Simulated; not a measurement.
A set of 12 reactions (hydrogenolysis), with CCSD(T)/CBS values in kJ/mol:

```json
{"reaction": "`N[SiH2]S[Si](N)(F)F` + H₂ → `N[SiH2]S[SiH](N)F` + H–F", "ΔE": "135.5"}
{"reaction": "`CBS[SiH2]C` + H₂ → `CBS[SiH3]` + CH₄", "ΔE": "-19.4"}
{"reaction": "`C=COC(C)=O` + H₂ → `C=COC=O` + CH₄", "ΔE": "-25.8"}
{"reaction": "`FCB(Cl)O[SiH3]` + H₂ → `[SiH3]OBCl` + `CF`", "ΔE": "-22.7"}
{"reaction": "`N[SiH2][GeH2][SH]` + H₂ → `N[SiH2][GeH3]` + H₂S", "ΔE": "25.9"}
{"reaction": "`FC1=CB[SiH2]1` + H₂ → `B1C=C[SiH2]1` + H–F", "ΔE": "-71.5"}
{"reaction": "`N=C=CCF` + H₂ → `CC=C=N` + H–F", "ΔE": "-114.1"}
{"reaction": "`O=C(O)CS` + H₂ → `O=CCS` + H₂O", "ΔE": "2.7"}
{"reaction": "`N[SiH2][TeH]` + H₂ → `[SiH3][TeH]` + NH₃", "ΔE": "31.9"}
{"reaction": "`C[Si](C)(S)S` + H₂ → `C[SiH](S)S` + CH₄", "ΔE": "-19.8"}
{"reaction": "`CC1COC1` + H₂ → `C1COC1` + CH₄", "ΔE": "-58.8"}
{"reaction": "`C[Si]O` + H₂ → `O[SiH]` + CH₄", "ΔE": "-18.4"}
```

Gas-phase electronic energies from the program, PBE0-D4/def2-TZVP geometries. CCSD(T)/CBS adds triple-zeta CCSD(T) − MP2 to the extrapolated MP2 energy (def2 sets, frozen cores). Small cases extrapolate CCSD(T) itself. Functionals use def2-TZVPP. B3LYP here is the variant with VWN-RPA as its local correlation; programs differ in this. def2 core potentials past Kr. For Ge, Te outer-core shells are correlated without core-valence functions, which leaves a few kJ/mol of doubt a bond. Scalar relativity is left out up to krypton. Each species was taken in one conformer, which may not be the lowest.

(1) Give the mean, mean absolute and largest difference (level minus CCSD(T)/CBS, kJ/mol) for: PBE0-D4, B3LYP-D4, ωB97X-V, ωB97M-V, PBE, PBE0, B3LYP, HF/def2-TZVPP, MP2/def2-TZVPP, CCSD/def2-TZVPP, HF/def2-QZVPP, SCS-MP2/def2-QZVPP, HF/CBS(def2), MP2/CBS(def2). (Best estimate.)

The largest T1 diagnostic in the set is 0.016, for `O[SiH]` (customary mark 0.02).

CCSD(T)/CBS is a level of theory with its own doubt, and the functionals carry their triple-zeta basis error, so these figures describe this set and don't rank the functionals.

Answers

(1) Computed: 
```csv
level,mean,mean absolute,largest
PBE0-D4,1.6,4.0,12.2
B3LYP-D4,2.5,5.4,18.2
ωB97X-V,2.5,5.6,16.7
ωB97M-V,3.1,4.0,13.3
PBE,0.9,6.6,22.1
PBE0,-2.1,6.1,11.5
B3LYP,-4.0,10.2,17.0
HF/def2-TZVPP,-11.8,15.6,-27.2
MP2/def2-TZVPP,2.1,3.0,6.8
CCSD/def2-TZVPP,-4.2,4.8,-8.6
HF/def2-QZVPP,-11.7,15.6,-27.0
SCS-MP2/def2-QZVPP,-0.6,2.0,-4.1
HF/CBS(def2),-11.7,15.6,-27.0
MP2/CBS(def2),2.9,5.0,9.4
```

Wall-clock times of runs on species here (2 to 14 atoms): PBE0-D4/def2-TZVPP single point (31 runs), 0.05 to 7 s each on 2 to 4 threads, plus one NVIDIA H100 GPU for 2 of the runs; CCSD(T)/def2-QZVPP single point (10 runs), 0.15 to 16 s each on 2 to 4 threads, plus one NVIDIA H100 GPU for 2 of the runs; MP2/def2-QZVPP single point (21 runs), 3.4 to 48 s each on 2 to 4 threads, plus one NVIDIA H100 GPU for 2 of the runs; PBE0-D4/def2-TZVP vibrational analysis (27 runs), 0.15 s to 4.5 min each on 2 to 4 threads. They ran on various AMD EPYC, Arm Neoverse and Intel Xeon processors (where recorded). Some hosts and some GPUs were shared, and the program was a development build.
